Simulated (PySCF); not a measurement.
**MLi for M along the halogens**

CCSD(T) with double-zeta basis sets in PySCF, for the lowest determinant that a PBE0 search found; no spin–orbit coupling. De refers to high-spin ground-configuration atoms.

```
 M               basis  reference, frozen orbitals  state (unpaired electrons)  Re (Å)  ωe (cm⁻¹)  De (eV)
 F             cc-pVDZ                      RHF, 1      singlet (closed shell)   1.590        970     5.33
Br  cc-pVDZ/cc-pVDZ-PP                      RHF, 4      singlet (closed shell)   2.229        546     3.98
 I            def2-SVP                      RHF, 4      singlet (closed shell)   2.412        490     3.42
At  cc-pVDZ/cc-pVDZ-PP                      RHF, 4      singlet (closed shell)   2.525        464     3.27
```

(1) By what factor does the harmonic wavenumber vary along the series?

The rows differ in basis set, which adds steps of its own.

Down a group the atoms grow and get heavier, so bonds lengthen and wavenumbers fall; this series shows no clear exception.

Correlated steps freeze the inner cores (1 to 4 orbitals); shallow outer-core shells are correlated. Correlated levels converge slowly with the basis: in double zeta they bind strong bonds too weakly, by up to about 1 eV, and carry superposition errors of some tenths. Spin–orbit coupling is left out, which matters for elements this heavy, above all for dissociation energies. Where the molecule has an RHF reference, its open-shell atoms are computed with UHF.

Results:

(1) At CCSD(T) it runs from 464 cm⁻¹ (LiAt) to 970 cm⁻¹ (LiF), a factor of 2.09.
